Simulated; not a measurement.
Ru(PH3)2(CO)3 (C3H6O3P2Ru) was relaxed with PBE-D4 (def2-SVP) in these states: neutral singlet, neutral triplet. The geometries follow in no particular order.

In the def2 sets Ru takes a core potential; there is no spin–orbit coupling.

A:

```xyz
15

Ru   -0.339   -0.076   -0.149
P    -1.879    1.552   -0.796
H    -3.169    1.636   -0.173
H    -2.341    1.636   -2.152
H    -1.538    2.939   -0.653
P     1.549   -2.160    0.656
H     2.097   -3.497    0.867
H     1.876   -1.721    1.983
H     2.762   -1.660    0.074
C    -1.161   -0.390    1.592
O    -1.648   -0.431    2.652
C     0.982    1.123    0.393
O     1.775    1.917    0.717
C     0.314   -0.408   -1.959
O     0.719   -0.462   -3.051
```

B:

```xyz
15

Ru    0.005    0.006   -0.007
P    -1.033   -1.285    1.623
H    -0.451   -2.537    2.006
H    -2.371   -1.749    1.408
H    -1.220   -0.745    2.936
P     1.043    1.298   -1.639
H     1.163    0.786   -2.970
H     2.406    1.699   -1.461
H     0.505    2.582   -1.972
C     1.381   -1.323   -0.171
O     2.204   -2.149   -0.247
C     0.197    1.436    1.260
O     0.298    2.288    2.054
C    -1.575   -0.110   -1.092
O    -2.551   -0.199   -1.729
```

Question: Judge from the bond lengths which geometry belongs to which state (an estimate).

Answer: A is the neutral triplet (Ru1–P6 2.925 Å, Ru1–C12 1.864 Å, Ru1–C14 1.952 Å); B is the neutral singlet (Ru1–P6 2.326 Å, Ru1–C12 1.920 Å, Ru1–C14 1.920 Å).

Time and hardware: of two timed runs behind this (PBE-D4/def2-SVP relaxation; inputs of 15 atoms), the shorter took 47 s of wall time and the longer 71 s, on one NVIDIA H100 GPU, with 2 threads of AMD EPYC 7R13. Launch command: `dft run in.yaml --threads 2 --pin off --events-out ev --progress --plain --max-ram 32768MiB --backend cuda --devices 0, --max-vram 18GiB`. The hosts and some GPUs were shared with other jobs. The program was a development build.
